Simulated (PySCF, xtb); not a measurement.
C2H8FNSi2, SMILES N[Si@H]1[SiH2]C[C@@H]1F.

GFN2-xTB run with xtb at its own geometry gives an orbital gap of 3.86 eV and a dipole moment of 3.09 D.

The structure is a stationary point at r2SCAN-D4/def2-SVP. The structure was generated by enumeration; whether it is a known compound was not checked. The values are those of a single conformer.

Problem. What does PySCF with r2SCAN/def2-TZVP give? (An estimate is asked for; the answer gives what the named calculation found.)

Solution. gap 5.12 eV (levels -5.89 and -0.77 eV), dipole 1.94 D.
